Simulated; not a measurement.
Species: Al II. Configuration: [He] 2s2 2p5.75 3s2 3p0.25 (fractional occupations, a model configuration).

Method: non-relativistic Kohn-Sham, Tao-Mo meta-GGA, spin-unpolarised, spherical densities, point nucleus; meta-GGA in the generalised Kohn-Sham scheme; computed with a radial shooting solver on a logarithmic mesh with Libxc functionals.

Energy parts (eV):
| part | energy |
|---|---|
| total | -6569.175 |
| kinetic | 6560.049 |
| electron-nucleus | -15549.785 |
| Hartree | 2912.245 |
| exchange-correlation | -491.684 |

Orbitals (lengths in bohr, moments of r in powers of bohr; <r^-3> diverges for s and p1/2):
orbital  occ.  eigenvalue (eV)   <1/r>    <r^2>  <r^-3>
1s          2        -1528.742   12.59  0.01947       -
2s          2        -122.1279   2.351   0.4604       -
2p       5.75         -82.8289   2.227   0.4488   36.03
3s          2         -15.7433  0.5730    6.199       -
3p       0.25          -9.6073  0.4766    8.915   2.084

The highest occupied level is 3p at -9.607 eV. Virial ratio -V/T = 2.00139.

Time and hardware: the run behind this took 0.09 s (wall time) on one thread (processor not recorded).
